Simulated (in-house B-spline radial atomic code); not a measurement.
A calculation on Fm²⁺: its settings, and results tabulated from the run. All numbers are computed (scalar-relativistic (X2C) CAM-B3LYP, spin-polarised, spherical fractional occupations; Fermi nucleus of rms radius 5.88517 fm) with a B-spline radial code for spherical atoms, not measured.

Command:
```bash
python run_scf.py task.json out
```
Settings (nuclear radius in fm, mass in u):
```
Z                100
configuration    [Rn] 5f12
hamiltonian      x2c
method           camb3lyp
spin_polarised   True
nucleus          fermi
rms_radius       5.88517
atomic_mass      257.09511
speed_of_light   137.035999084
```

Output (hartree, bohr):
```
 radial grid: 80 intervals, B-splines of order 8, outer radius 60 bohr

 iter        energy (Eh)    residual
    1      -34739.266571    2.04e+00
    2      -34741.930242    2.66e-01
    3      -34743.743980    9.04e-02
    4      -34743.834160    2.83e-02
    5      -34743.830498    1.85e-02
    6      -34743.829678    1.83e-02
    7      -34743.843226    2.20e-03
    8      -34743.843388    1.44e-04
    9      -34743.843389    6.45e-06
   10      -34743.843389    2.92e-06
   11      -34743.843389    4.71e-07

 total energy                    -34743.84339
 kinetic                           44786.7657
 electron-nucleus                 -91771.9537
 Hartree                           12813.0588
 exact exchange                     -114.4229
 exchange-correlation               -457.2912

 orbital      occ     eigenvalue          <r>       <r^2>       <1/r>       r_max
 1s up      1.000     -5220.5821    0.0110048 0.000178345     170.996    0.005797
 1s down    1.000     -5220.5821    0.0110048 0.000178345     170.996    0.005797
 2s up      1.000     -1010.0358    0.0491844  0.00294529     41.5353       0.042
 2s down    1.000     -1010.0354    0.0491843  0.00294528     41.5353       0.042
 2p up      3.000      -821.1228    0.0471128  0.00274442     27.8138     0.03605
 2p down    3.000      -821.1223    0.0471127  0.00274441     27.8138     0.03605
 3s up      1.000      -262.7754     0.129324   0.0193199     14.3914      0.1205
 3s down    1.000      -262.7627     0.129322   0.0193192     14.3919      0.1205
 3p up      3.000      -211.0033     0.134873   0.0212446     10.8306      0.1245
 3p down    3.000      -210.9894      0.13487   0.0212438     10.8309      0.1245
 3d up      5.000      -167.8955     0.124546   0.0181318     9.61604      0.1027
 3d down    5.000      -167.8829     0.124541   0.0181305     9.61639      0.1027
 4s up      1.000       -70.8444     0.279193    0.088178     6.01213      0.2676
 4s down    1.000       -70.8365     0.279202    0.088182      6.0116      0.2676
 4p up      3.000       -53.8404     0.302702    0.104226      4.7967      0.2883
 4p down    3.000       -53.8336     0.302699    0.104221     4.79649      0.2883
 4d up      5.000       -37.5712     0.314785    0.114003     4.22887      0.2924
 4d down    5.000       -37.5634     0.314763    0.113979     4.22888      0.2924
 5s up      1.000       -16.8625     0.568568    0.361632     2.66833      0.5448
 5s down    1.000       -16.8229     0.568109    0.361057     2.67151      0.5445
 5p up      3.000       -11.3612     0.641116    0.461641     2.17089      0.6065
 5p down    3.000       -11.3099     0.640525    0.460818      2.1736       0.606
 4f up      7.000       -21.6771     0.304859    0.107903     3.86734      0.2499
 4f down    7.000       -21.6626     0.304863    0.107896     3.86704      0.2499
 5d up      5.000        -5.8069      0.74575     0.63211     1.79284      0.6798
 5d down    5.000        -5.7405      0.74508    0.631076     1.79503      0.6791
 6s up      1.000        -2.9203      1.26029     1.77861     1.08682       1.146
 6s down    1.000        -2.8780      1.26488     1.79209     1.08165       1.147
 6p up      3.000        -1.6078       1.5829     2.82769    0.821325       1.385
 6p down    3.000        -1.5791      1.59381     2.86799     0.81453       1.391
 5f up      7.000        -0.8759      1.09898     1.48839     1.22072      0.8257
 5f down    5.000        -0.7404      1.12414     1.57623     1.20301      0.8275
```

Run time, properties included: 5.5 s on 1 thread of Arm Neoverse V2, with other jobs on the host.

Caution: exact exchange at fractional occupations of open shells leaves self-interaction of up to several eV.

One-electron X2C: radii and densities carry no picture-change correction, so inner-shell <1/r> comes out high (for 1s by about 2 % at Z = 33, 5 % at 54, 10 % at 75, 30 % at 118) and <r> low.
